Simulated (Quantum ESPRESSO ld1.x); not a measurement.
Pa I, configuration [Rn] 5f3 7s2 (not the ground configuration). All-electron calculation, scalar-relativistic Kohn-Sham, LDA (Slater exchange, Perdew-Wang correlation), spin-polarised, spherical densities, point nucleus; open shells are filled with parallel spins first. Program: ld1.x of Quantum ESPRESSO 7.5.

Unscreened Slater integrals over Kohn-Sham orbitals (eV). They are taken over the spin-up orbitals.

| integral | value |
|---|---|
| F0(5f,5f) | 14.367 |
| F2(5f,5f) | 6.6993 |
| F4(5f,5f) | 4.2462 |
| F6(5f,5f) | 3.0741 |
| F0(5f,7s) | 7.2086 |
| G3(5f,7s) | 0.73735 |
| F0(5f,6p) | 13.363 |
| F2(5f,6p) | 6.2291 |
| G2(5f,6p) | 4.8070 |
| G4(5f,6p) | 3.3993 |
| F0(5f,6s) | 15.118 |
| G3(5f,6s) | 5.0501 |
| F0(7s,7s) | 5.8336 |
| F0(7s,6p) | 7.2059 |
| G1(7s,6p) | 0.68686 |
| F0(7s,6s) | 7.3638 |
| G0(7s,6s) | 0.27281 |
| F0(6p,6p) | 12.961 |
| F2(6p,6p) | 7.0550 |
| F0(6p,6s) | 14.218 |
| G1(6p,6s) | 8.8047 |
| F0(6s,6s) | 16.106 |

Derived for the open shells (J is the average intra-shell exchange parameter used in DFT+U). 5f: F4/F2 = 0.634, F6/F2 = 0.459, J = (286 F2 + 195 F4 + 250 F6)/6435 = 0.5459 eV.

Cost: the run behind this needed 1.5 s of wall time on one thread (processor not recorded).
